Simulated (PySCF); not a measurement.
## Bond length, frequency and bond energy of PAt by level of theory

State: ³Σ⁻ (triplet), unpaired electrons π ↑↑. Set-up: basis P def2-SVPD, At def2-SVPD with ECP60; scalar-relativistic core potentials; PySCF 2.14. De refers to P + At in their high-spin ground configurations, without counterpoise correction. The functionals are run spin-unrestricted. A positive dipole means P(−)At(+). Levels whose curve was spin-contaminated or gave no clean fit are not listed.

```csv
Level,Re (Å),ωe (cm⁻¹),De (eV),μ (D)
UHF,2.546,316,0.67,-0.53
UHF-MP2,2.540,321,1.61,n/a
PBE,2.516,330,2.52,0.47
BLYP,2.551,312,2.39,0.32
r²SCAN,2.507,335,2.27,0.41
r²SCANh,2.502,338,2.19,0.32
PBE0,2.498,340,2.25,0.28
BHandHLYP,2.512,334,1.92,-0.05
LC-ωPBE,2.474,354,1.87,0.19
```

(1) What does a quarter of exact exchange do here, going from PBE to PBE0?

(2) What does the step from GGA to meta-GGA do here, going from PBE to r²SCAN?

(3) What does second-order correlation do here, going from UHF to UHF-MP2?

Correlated steps freeze 9 core orbitals. Correlated levels converge slowly with the basis: in double zeta they bind strong bonds too weakly, by up to about 1 eV, and carry superposition errors of some tenths. These are scalar-relativistic numbers at best; spin–orbit coupling would shift them, the dissociation energy most. The state is the lowest determinant that a PBE0 search found; another state may lie lower at other levels.

The whole job (state search and all levels along the bond) took about 2.6 min on 1 thread of Arm Neoverse V2 (shared host), peak memory 0.84 GiB.

## Answers

(1) PBE0 less PBE: -1.8 pm in Re, +3.0 % in ωe, -0.27 eV in De. Exact exchange removes part of the self-interaction that spreads semilocal densities, and in most molecules shortens and stiffens the bond and lowers De.

(2) r²SCAN less PBE: -0.9 pm in Re, +1.5 % in ωe, -0.25 eV in De. 

(3) UHF-MP2 less UHF: -0.6 pm in Re, +1.6 % in ωe, +0.94 eV in De. Correlation nearly always deepens the well. The bond shortens, as in weak, metallic or heavy-atom bonds, where dispersion and the correlation of outer-core electrons pull the atoms together.
